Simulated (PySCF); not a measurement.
**Question.** Give a PBE0-D3(BJ)/def2-SVP geometry of `CC#[N]->[Cu][I]` (Cu(NCMe)I). (Singlet state.)

**Answer.** 
```
atom  x, y, z in Å
Cu1    0.032   -0.022   -2.693
N2     0.029   -0.017   -0.830
C3     0.022   -0.012    0.325
C4     0.010   -0.005    1.771
H5     0.261    0.999    2.142
H6     0.746   -0.725    2.155
H7    -0.989   -0.282    2.138
I8     0.028   -0.021   -5.092
```

Any rigid rotation of these coordinates is as good. Atoms count from 1 in this order. The 5 heavy atoms lie on one line within 0.05 Å. Cu1 (copper bonded to I and N) is linear (angle 179.7°).

Bonds between heavy atoms (Å): Cu1–N2 1.863, Cu1–I8 2.399, N2–C3 1.155, C3–C4 1.446.

Level of theory: PBE0-D3(BJ)/def2-SVP geometry optimisation, gas phase, def2 core potentials past Kr (PySCF 2.14.0).

Point group: C3v (tolerance 0.08 Å). No PBE0-D3(BJ)/def2-SVP frequencies stand behind this structure, so it isn't proved a minimum.

On one thread of an Arm Neoverse V2, shared host with 32 logical CPUs at a one-minute load of 32, this took 47 s of wall time and 0.48 GiB of memory at its peak. This is the geometry optimisation.
